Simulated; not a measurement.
Computed with an electronic-structure code on PBE0-D4/def2-TZVP structures; ΔE is electronic, products minus reactants. CCSD(T)/CBS is the MP2 limit (def2-TZVPP, def2-QZVPP) plus CCSD(T) − MP2 in def2-TZVPP, frozen cores. This one scheme is used for every species. Functionals use def2-TZVPP. One conformer a species, not always the lowest.

Consider the ligand exchange at the Si–N bond: `CC[SiH2]N` + PH₃ → `CC[SiH2]P` + NH₃.

```
    species  CAM-B3LYP-D4 energy (Eh)
`CC[SiH2]N`                -425.91125
        PH₃                -343.15795
`CC[SiH2]P`                -712.49905
        NH₃                 -56.55787
```

Task: Work out ΔE.

Result: ΔE = (-712.49905) + (-56.55787) − (-425.91125) − (-343.15795) = 0.01228 Eh = +0.33 eV. CCSD(T)/CBS gives +0.24 eV.

Largest T1 diagnostic among the species: 0.013.

From PBE to PBE0 (25 % exact exchange), in def2-TZVPP and without D4, ΔE moves by +0.04 eV. In def2-TZVPP, CCSD(T) changes the Hartree–Fock value by −0.19 eV (the triples alone add −0.04 eV) and MP2 changes it by −0.19 eV. The D4 term adds −0.06 eV with B3LYP and −0.04 eV with PBE0; it sums over pairs of atoms, weighted by their polarisabilities, and B3LYP, whose exchange is more repulsive, gets the larger term.

B3LYP here is the variant with VWN-RPA as its local correlation; programs differ in this.

Wall-clock times of runs on species here (4 to 13 atoms): PBE0-D4/def2-TZVPP single point (4 runs), 0.46 to 3.3 s each; PBE0-D4/def2-TZVP vibrational analysis (4 runs), 7.5 s to 2.8 min each. They ran on 2 to 4 threads of AMD EPYC 7R13 or Arm Neoverse V1 (where recorded). Some hosts were shared with other jobs. The program was a development build.
